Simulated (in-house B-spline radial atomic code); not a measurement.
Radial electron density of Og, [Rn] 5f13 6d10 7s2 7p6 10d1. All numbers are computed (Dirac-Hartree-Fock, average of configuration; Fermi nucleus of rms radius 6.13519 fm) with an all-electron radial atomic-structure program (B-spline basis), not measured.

Columns: r (bohr), 4πr²n(r) (electrons per bohr), bar.

```
0.000169    14.67 ###
0.000227    21.87 ####
0.000305    31.49 ######
0.000409    43.99 ########
0.000548    60.01 ###########
0.000735    80.13 ##############
0.000986    104.5 ##################
 0.00132    132.6 #######################
 0.00177    163.2 #############################
 0.00238    193.3 ##################################
 0.00319    217.6 ######################################
 0.00428    230.5 #########################################
 0.00574    227.4 ########################################
 0.00769    210.2 #####################################
  0.0103    190.7 ##################################
  0.0138    187.8 #################################
  0.0185    210.7 #####################################
  0.0249    238.7 ##########################################
  0.0334    233.4 #########################################
  0.0447    205.5 ####################################
    0.06    216.3 ######################################
  0.0805    248.9 ############################################
   0.108    212.4 ######################################
   0.145    176.9 ###############################
   0.194    198.4 ###################################
    0.26    144.7 ##########################
   0.349    86.46 ###############
   0.468    85.49 ###############
   0.628    59.67 ###########
   0.842    34.73 ######
    1.13    21.72 ####
    1.51    12.17 ##
    2.03    6.245 #
    2.72    2.799 
    3.65   0.8615 
     4.9    0.147 
    6.57  0.01297 
    8.81 0.0002633 
    11.8 0.008161 
    15.8 0.007544 
    21.2 0.002475 
    28.5  0.01602 
    38.2 0.002156 
    51.2  0.03559 
    68.7 0.009532 
    92.1 0.000185 
     124 1.54e-07 
     166 3.127e-12
```

On this grid the curve has 7 maxima, near 0.00428, 0.0249, 0.0805, 0.194, 11.8, 28.5, 51.2 bohr.

The 5f7/2 radial function P(r) = rR(r), positive near the nucleus, with its small component Q(r) (sign convention: Q ≈ (P' + κP/r)/2c):

| r (bohr) | P | Q |
| --- | --- | --- |
| 0.0138 | 0.002273 | -0.0002341 |
| 0.0249 | 0.01692 | -0.001692 |
| 0.0447 | 0.09937 | -0.009539 |
| 0.0805 | 0.4039 | -0.03702 |
| 0.145 | 0.8368 | -0.07626 |
| 0.26 | 0.1938 | -0.04727 |
| 0.468 | -1.341 | 0.03143 |
| 0.842 | -0.9204 | 0.02429 |
| 1.51 | -0.1169 | 0.00256 |
| 2.72 | -0.00213 | 3.59e-05 |

Run time: the calculation behind this needed 7.6 s of wall time on one thread (processor not recorded).
